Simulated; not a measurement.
A set of 12 reactions (isomerisation), with CCSD(T)/CBS values in kJ/mol:

| reaction | ΔE |
| --- | --- |
| `SC1C=N1` → `CN=C=S` | -178.1 |
| `CB1O[SiH2]1` → `B[SiH]1CO1` | 247.5 |
| `CC1N[SiH2]1` → `C/C=N\[SiH3]` | -61.8 |
| `C/C(F)=C\F` → `C=CC(F)F` | -27.8 |
| `IC1CCC1` → `CC1(I)CC1` | 7.5 |
| `C=C(CC)CC` → `C/C=C\CCC` | 4.9 |
| `[SiH3]C1=C[SiH2]O1` → `O[SiH]1C=C1[SiH3]` | -25.0 |
| `BN(C)CF` → `BCC(N)F` | 95.0 |
| `CC[N](CC)[Hf]([Cl])([Cl])[N](C)C` → `CC[N](C)[Hf]([Cl])([Cl])[N](C)CC` | -2.4 |
| `C=C(N)CBr` → `CC(=N)CBr` | -8.6 |
| `C/C(F)=C\F` → `F[C@H]1C[C@@H]1F` | 48.4 |
| `C[Si](O)(F)[SiH3]` → `C[SiH](F)[SiH2]O` | 37.2 |

Calculated with an electronic-structure code (gas phase, PBE0-D4/def2-TZVP geometries, no zero-point term in ΔE). CCSD(T)/CBS adds triple-zeta CCSD(T) − MP2 to the extrapolated MP2 energy (def2 sets, frozen cores). This one scheme is used for every species. Double bonds are as drawn, so ΔE can hold a change between cis and trans. Functionals use def2-TZVPP. B3LYP here is the variant with VWN-RPA as its local correlation; programs differ in this. def2 core potentials past Kr. For Br, Hf, I outer-core shells are correlated without core-valence functions, which leaves a few kJ/mol of doubt a bond. Scalar relativity is left out up to krypton. Each species was taken in one conformer, which may not be the lowest. Close contacts that the SMILES don't draw, and that count in the energies: H···Hf 2.69 Å in `CC[N](C)[Hf]([Cl])([Cl])[N](C)CC`.

(1) Give the mean, mean absolute and largest difference (level minus CCSD(T)/CBS, kJ/mol) for: r2SCAN-D4, PBE0-D4, B3LYP-D4, ωB97X-V, B2PLYP, PBE0, B3LYP, HF/def2-TZVPP, MP2/def2-TZVPP, SCS-MP2/def2-TZVPP, CCSD(T)/def2-TZVPP, SCS-MP2/def2-QZVPP, HF/CBS(def2), CCSD/CBS(def2). (An estimate is asked.)

The largest T1 diagnostic in the set is 0.018, for `B[SiH]1CO1` (customary mark 0.02).

CCSD(T)/CBS is a level of theory with its own doubt, and the functionals carry their triple-zeta basis error, so these figures describe this set and don't rank the functionals.

## Answers

(1) Computed: 
```
             level  mean  mean absolute  largest
         r2SCAN-D4  -1.6            5.4    -24.2
           PBE0-D4   0.1            4.9    -11.3
          B3LYP-D4  -1.9            6.9    -27.9
           ωB97X-V  -0.6            3.9    -14.2
            B2PLYP  -2.5            5.1    -26.5
              PBE0  -0.5            5.3    -12.0
             B3LYP  -3.0            7.4    -30.9
     HF/def2-TZVPP  -7.4            7.6    -40.4
    MP2/def2-TZVPP  -1.2            4.4    -14.8
SCS-MP2/def2-TZVPP  -1.9            3.4     -9.8
CCSD(T)/def2-TZVPP  -0.3            1.9     -4.4
SCS-MP2/def2-QZVPP  -1.7            2.5     -7.9
      HF/CBS(def2)  -7.3            7.6    -40.0
    CCSD/CBS(def2)  -0.7            1.3      3.5
```

Wall times of runs on species here (7 to 27 atoms): PBE0-D4/def2-TZVPP single point (23 runs), 1.7 to 20 s each on 2 to 11 threads, plus one NVIDIA H100 GPU for 4 of the runs; wB97X-V/def2-TZVPP single point (23 runs), 2.5 to 38 s each on 2 to 11 threads, plus one NVIDIA H100 GPU for 4 of the runs; MP2/def2-QZVPP single point (21 runs), 4 s to 2.3 min each on 2 to 11 threads, plus one NVIDIA H100 GPU for 4 of the runs; CCSD(T)/def2-TZVPP single point (23 runs), 4.2 s to 16 min each on 2 to 11 threads, plus one NVIDIA H100 GPU for 6 of the runs. They ran on various AMD EPYC, Arm Neoverse and Intel Xeon processors (where recorded). Some hosts and some GPUs were shared, so the times are rough. The program was a development build.
